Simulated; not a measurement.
Reactions of `N=CBO`.

Calculated with an electronic-structure code (gas phase, PBE0-D4/def2-TZVP geometries, no zero-point term in ΔE). CBS: MP2 limit from def2 TZ/QZ plus the TZ coupled-cluster correction, frozen cores. This one scheme is used for every species. DFT in def2-TZVPP. B3LYP here is the variant with VWN-RPA as its local correlation; programs differ in this. def2 core potentials past Kr. For Ge, Se, Sn, Te outer-core shells are correlated without core-valence functions, which leaves a few kJ/mol of doubt a bond. Scalar relativity is left out up to krypton. One conformer a species, not always the lowest.

```tsv
reaction	HF/CBS(def2) (kcal/mol)	PBE0-D4 (kcal/mol)	B3LYP-D4 (kcal/mol)	CCSD(T)/CBS(def2) (kcal/mol)
`N=CBO` + SiH₄ → `OB[SiH3]` + `C=N`	11.0	9.8	10.7	10.9
`N=CBO` + H₂Se → `N=C[SeH]` + `BO`	11.2	10.0	9.4	11.2
`N=CBO` + `[SiH3][TeH]` → `N=C[Te][SiH3]` + `BO`	14.0	9.4	8.2	9.5
`N=CBO` + `N#COCO` → `N#COBO` + `N=CCO`	-38.2	-36.8	-36.3	-36.6
`N=CBO` + `OCF` → `OBOCF` + `C=N`	-31.0	-25.7	-27.2	-26.4
`N=CBO` + `N[SiH2][O][SnH3]` → `OB[O][SnH3]` + `N=C[SiH2]N`	0.4	-0.2	0.1	1.3
`N=CBO` + `C=C[Se][GeH3]` → `O[BH][GeH3]` + `C=C[Se]C=N`	29.6	23.8	24.2	25.6
`N=CBO` + `BB[SiH2]C` → `BBC=N` + `C[SiH2]BO`	7.8	9.6	9.0	9.8
`N=CBO` + CH₃SH → `CSBO` + `C=N`	-12.4	-13.8	-13.1	-12.9
`N=CBO` + `NBOCN` → `NCBO` + `N=COBN`	-8.7	-13.5	-12.3	-11.0
```

Largest T1 diagnostic: 0.015, for `BBC=N`.

Wall times of runs on species here (3 to 12 atoms): PBE0-D4/def2-TZVPP single point (28 runs), 0.35 to 4.3 s each; PBE0-D4/def2-TZVP vibrational analysis (23 runs), 4.5 s to 3.5 min each. They ran on 2 to 4 threads of various AMD EPYC, Arm Neoverse and Intel Xeon processors (where recorded). Some hosts were shared with other jobs. The program was a development build.
